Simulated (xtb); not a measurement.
xtb was given this input:
```
$ xtb mol.xyz --gfn 2 --uhf 1 --opt vtight --json

# file mol.xyz
6

C     -0.03153645     0.72414070     0.01222553
N     -0.02473650    -0.73736280    -0.01242382
H     -0.51326310    -1.04013503     0.83171433
H     -0.51683713    -1.08850276    -0.76523789
H      0.54545428     1.09532213     0.87532903
H      0.53783420     1.09896386    -0.87966929
```

### Question
What is the computed total energy at the end of the optimisation (GFN2-xTB in xtb)?

### Answer
-7.0050 Eh

### Question
Give the dipole moment at the level GFN2-xTB.

### Answer
1.41 D
